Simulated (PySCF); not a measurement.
A side-by-side comparison of computed properties.

First species: GeHMe2(NHEt), C4H13GeN.
InChI=1S/C4H13GeN/c1-4-6-5(2)3/h5-6H,4H2,1-3H3

Second species: C4H7NOSi.
SMILES: `C=CO[SiH2]CC#N`

Levels: CAM-B3LYP/def2-SVPD for HOMO energy, LUMO energy, HOMO–LUMO gap and static isotropic polarisability; TDDFT CAM-B3LYP/def2-SVPD for lowest singlet excitation; TDA CAM-B3LYP/def2-SVPD for lowest triplet excitation (Tamm–Dancoff). Geometries: PBE0-D3(BJ)/def2-SVP. Each structure is a single optimised conformer of the isolated species, non-relativistic unless stated; the electronic structure was computed with PySCF and density fitting.

The conformers computed, where there is a choice (atom-mapped SMILES and torsion angles):
- `[CH2:1]=[CH:2][O:3][SiH2:4][CH2:5][C:6]#[N:7]`: C1–C2–O3–Si4 -1°, C2–O3–Si4–C5 -179°, O3–Si4–C5–C6 180°

```tsv
property	column X	column Y
HOMO energy	-8.71 eV	-7.72 eV
LUMO energy	0.85 eV	1.17 eV
HOMO–LUMO gap	9.56 eV	8.89 eV
lowest singlet excitation	6.56 eV	5.91 eV
lowest triplet excitation (Tamm–Dancoff)	4.31 eV	5.66 eV
static isotropic polarisability	80.9 au	90.0 au
```

(1) Which column belongs to which species?

(2) How does each property change from the first species to the second?

Results:

(1) Column X is the second species and column Y the first. The first has 19 atoms and 76 electrons, the second 14 and 60.

(2) HOMO energy -0.99 eV; LUMO energy -0.32 eV; HOMO–LUMO gap +0.67 eV; lowest singlet excitation +0.65 eV; lowest triplet excitation (Tamm–Dancoff) -1.35 eV; static isotropic polarisability -9.1 au.

On the first: The principal polarisabilities are 78.7, 89.7 and 101.6 au; their mean is the isotropic value. S1 lies 2.98 eV below the HOMO–LUMO gap; its leading configuration is HOMO→LUMO, weight 0.67. The calculation is non-relativistic and has no spin–orbit coupling, an omission that weighs most on germanium.

On the second: The principal polarisabilities are 61.3, 76.1 and 105.3 au; their mean is the isotropic value. The vertical singlet–triplet gap S1 − T1 is 2.25 eV (TDDFT singlet less Tamm–Dancoff triplet).

Timing: of two timed runs behind this (TDDFT CAM-B3LYP/def2-SVPD; inputs of 14 to 19 atoms), the shorter needed 2.2 min of wall time and the longer 3.4 min, on one thread of Arm Neoverse N1 or Intel Xeon at 2.5 GHz. The hosts were shared with other jobs.
